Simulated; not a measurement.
Reaction (formal exchange of groups at a B–S bond): `CSBO` + `CC(C)(C)N([SiH3])[SiH3]` → `OBN([SiH3])[SiH3]` + `CSC(C)(C)C`

Program: an electronic-structure code. Geometries: PBE0-D4/def2-TZVP. ΔE: electronic, gas phase. CCSD(T)/CBS adds triple-zeta CCSD(T) − MP2 to the extrapolated MP2 energy (def2 sets, frozen cores). Each species was taken in one conformer, which may not be the lowest.

```tsv
level	ΔE (kJ/mol)
HF/def2-QZVPP	-92.6
CCSD/CBS(def2)	-79.0
```

Task: What does CCSD(T)/CBS give? (Best estimate.)

Result: The calculation gave: -76.4 kJ/mol. The listed levels differ from it by -16.2, -2.6 kJ/mol.

Largest T1 diagnostic among the species: 0.013.

In def2-TZVPP, CCSD(T) changes the Hartree–Fock value by +18.0 kJ/mol (the triples alone add +2.5 kJ/mol) and MP2 changes it by +14.2 kJ/mol. The D4 term adds +7.8 kJ/mol with B3LYP and +4.8 kJ/mol with PBE0; it sums over pairs of atoms, weighted by their polarisabilities, and B3LYP, whose exchange is more repulsive, gets the larger term.

B3LYP here is the variant with VWN-RPA as its local correlation; programs differ in this.

CCSD(T)/CBS has its own doubt, a few kJ/mol and more with outer-core shells, so smaller differences from it don't rank the levels.

Wall times of runs on species here (9 to 22 atoms): PBE0-D4/def2-TZVPP single point (4 runs), 2.4 to 5.5 s each on 2 to 4 threads, plus one NVIDIA H100 GPU for 2 of the runs; PBE0-D4/def2-TZVP vibrational analysis, 1.7 min on 2 threads. They ran on various AMD EPYC and Arm Neoverse processors (where recorded). Some hosts and some GPUs were shared, and the program was a development build.
